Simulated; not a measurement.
The gradient vanishes at this geometry of [HOSn]+.

```xyz
3

O     -0.2999    -0.0143    -0.0028
Sn     1.5610     0.0320     0.0112
H     -1.2611    -0.0178    -0.0084
```
Charge +1, spin multiplicity 1.

Problem. A frequency calculation with PBE0-D3(BJ)/def2-TZVP with def2 ECPs, restricted as run follows. What does it show?

Solution. Minimum. Harmonic wavenumbers (cm⁻¹): 58, 61, 768, 3883. The finite-difference Hessian keeps the D3 coordination weights fixed.
